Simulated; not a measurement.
Reactions of C₂H₆BFSi (`B[SiH]1CC1F`).

Calculated with an electronic-structure code (gas phase, PBE0-D4/def2-TZVP geometries, no zero-point term in ΔE). CCSD(T)/CBS is the MP2 limit (def2-TZVPP, def2-QZVPP) plus CCSD(T) − MP2 in def2-TZVPP, frozen cores. This one scheme is used for every species. Functionals use def2-TZVPP. One conformer a species, not always the lowest.

```json
{"reaction": "`B[Si@@H]1C[C@H]1F` + `OBF` → `BOBF` + `FC1C[SiH2]1`", "CCSD(T)/CBS(def2) (eV)": "-1.17"}
{"reaction": "`B[Si@@H]1C[C@H]1F` + `C=CNC` → `BN(C)C=C` + `FC1C[SiH2]1`", "CCSD(T)/CBS(def2) (eV)": "?"}
{"reaction": "`B[Si@@H]1C[C@H]1F` + `O[SiH](O)[SiH3]` → `BO[SiH](O)[SiH3]` + `FC1C[SiH2]1`", "CCSD(T)/CBS(def2) (eV)": "-1.41"}
{"reaction": "`B[Si@@H]1C[C@H]1F` + `O[SiH](O)F` → `BO[SiH](O)F` + `FC1C[SiH2]1`", "CCSD(T)/CBS(def2) (eV)": "?"}
{"reaction": "`B[Si@@H]1C[C@H]1F` + `O[SiH]([SiH3])Cl` → `BO[SiH]([SiH3])Cl` + `FC1C[SiH2]1`", "CCSD(T)/CBS(def2) (eV)": "-1.37"}
{"reaction": "`B[Si@@H]1C[C@H]1F` + `FC[SiH](F)Cl` → `BC[SiH](F)Cl` + `F[C@H]1C[Si@@H]1F`", "CCSD(T)/CBS(def2) (eV)": "-2.73"}
```

Task: Fill in the missing values. (Estimate.)

Result: Computed: `B[Si@@H]1C[C@H]1F` + `C=CNC` → `BN(C)C=C` + `FC1C[SiH2]1`: -1.67 eV; `B[Si@@H]1C[C@H]1F` + `O[SiH](O)F` → `BO[SiH](O)F` + `FC1C[SiH2]1`: -1.33 eV.

Largest T1 diagnostic: 0.017, for `B[Si@@H]1C[C@H]1F`.

Wall times of runs on species here (5 to 13 atoms): PBE0-D4/def2-TZVPP single point (15 runs), 1.6 to 6 s each on 2 to 4 threads; PBE0-D4/def2-TZVP vibrational analysis (11 runs), 33 s to 3.2 min each on 2 to 4 threads, plus one NVIDIA H100 GPU for one of the runs. They ran on various AMD EPYC, Arm Neoverse and Intel Xeon processors (where recorded). Some hosts and some GPUs were shared, and the program was a development build.
